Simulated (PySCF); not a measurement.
Job file and geometry (Å, from GFN2-xTB) of an NMR shielding run on SMILES B[AsH]B(CC#C)SCC, C5H11AsB2S, PySCF, GIAO PBE0/pcSseg-1 NMR shielding, non-relativistic, gas phase; density fitting, a coarse starting grid and PySCF grid level 2 are the driver's defaults:

```
$ OMP_NUM_THREADS=1 python probes_run.py task.json out

{"job": {"kind": "nmr", "xc": "PBE0", "basis": "pcSseg-1"}, "charge": 0, "multiplicity": 1}
B     -1.867292    -1.951668     0.248471
As    -1.259788    -0.403010     1.270529
B     -0.452096     0.472330    -0.341294
C     -1.244417     1.623145    -1.121383
C     -1.715247     2.650952    -0.212093
C     -2.084522     3.480714     0.568352
S      1.162269     0.106368    -0.971856
C      1.834145    -1.202890     0.136805
C      3.348318    -1.146166     0.148806
H     -1.088389    -2.692476    -0.224609
H     -3.002307    -2.225771     0.154042
H     -2.545656     0.371772     1.287124
H     -2.122094     1.197045    -1.625368
H     -0.631193     2.097225    -1.895080
H     -2.419189     4.227122     1.225046
H      1.427173    -1.035426     1.138785
H      1.482474    -2.161370    -0.246113
H      3.688112    -0.177394     0.507417
H      3.743397    -1.920497     0.803110
H      3.741154    -1.299326    -0.853727
```

Task: What does the program print?

Result: 
```
coarse grid: 77104 points
cycle   1  E = -2879.7930745249  dE =  9.134e-02  |g| = 7.790e-01  |ddm| = 4.294e+00
cycle   2  E = -2879.8065655750  dE = -1.349e-02  |g| = 5.880e-01  |ddm| = 9.742e-01
cycle   3  E = -2879.8502846091  dE = -4.372e-02  |g| = 1.102e-01  |ddm| = 5.014e-01
cycle   4  E = -2879.8518627053  dE = -1.578e-03  |g| = 5.735e-02  |ddm| = 1.490e-01
cycle   5  E = -2879.8526945249  dE = -8.318e-04  |g| = 1.488e-02  |ddm| = 5.404e-02
cycle   6  E = -2879.8527495422  dE = -5.502e-05  |g| = 3.594e-03  |ddm| = 1.808e-02
cycle   7  E = -2879.8527527873  dE = -3.245e-06  |g| = 1.103e-03  |ddm| = 4.707e-03
final grid: 162368 points
cycle   8  E = -2879.8528011829  dE =  2.290e-07  |g| = 1.483e-03  |ddm| = 4.210e-03
cycle   9  E = -2879.8528003902  dE =  7.927e-07  |g| = 2.191e-03  |ddm| = 3.971e-03
cycle  10  E = -2879.8528018441  dE = -1.454e-06  |g| = 2.493e-04  |ddm| = 2.360e-03
cycle  11  E = -2879.8528018591  dE = -1.500e-08  |g| = 5.327e-05  |ddm| = 2.260e-04
cycle  12  E = -2879.8528018599  dE = -7.963e-10  |g| = 1.418e-05  |ddm| = 6.452e-05
converged SCF energy = -2879.8528018599

GIAO shielding tensors (ppm)
atom      isotropic    diamagn.    paramagn.     s11        s22        s33       span
  0 B        4.661     194.048    -189.387   -106.326    -19.482    139.790    246.116
  1 As    1507.447    2881.631   -1374.184   1049.957   1715.045   1757.340    707.383
  2 B       26.827     191.819    -164.992    -33.017     10.203    103.294    136.311
  3 C      164.846     249.326     -84.479    150.120    167.910    176.508     26.388
  4 C      100.943     263.835    -162.892      2.513      9.174    291.140    288.627
  5 C      112.067     257.381    -145.314     36.405     42.132    257.664    221.259
  6 S      342.382    1061.081    -718.699     93.606    416.699    516.840    423.235
  7 C      147.265     255.226    -107.961    122.624    147.602    171.570     48.946
  8 C      169.590     245.116     -75.526    155.066    166.626    187.077     32.011
  9 H       22.596      30.862      -8.265     11.643     26.065     30.082     18.439
 10 H       22.407      29.697      -7.291     12.612     25.895     28.712     16.100
 11 H       26.476      32.260      -5.784     19.193     23.927     36.307     17.114
 12 H       29.585      27.291       2.294     26.299     27.699     34.757      8.457
 13 H       29.169      27.895       1.274     23.989     29.680     33.839      9.850
 14 H       30.418      34.584      -4.166     24.781     25.317     41.156     16.375
 15 H       28.086      34.360      -6.275     21.451     28.949     33.857     12.405
 16 H       28.057      33.189      -5.132     22.661     28.003     33.506     10.846
 17 H       30.224      29.013       1.212     25.767     29.017     35.889     10.122
 18 H       30.121      26.763       3.358     25.137     27.210     38.015     12.878
 19 H       30.131      28.231       1.900     25.519     28.237     36.638     11.119
```

Relativistic effects, spin–orbit coupling among them, are left out; they matter for As and for the light atoms bonded to it.

Size and cost of the density-fitted run: 239 basis functions, 57 s wall time on 1 thread of an Arm Neoverse V2, shared host; peak memory 1.1 GiB.
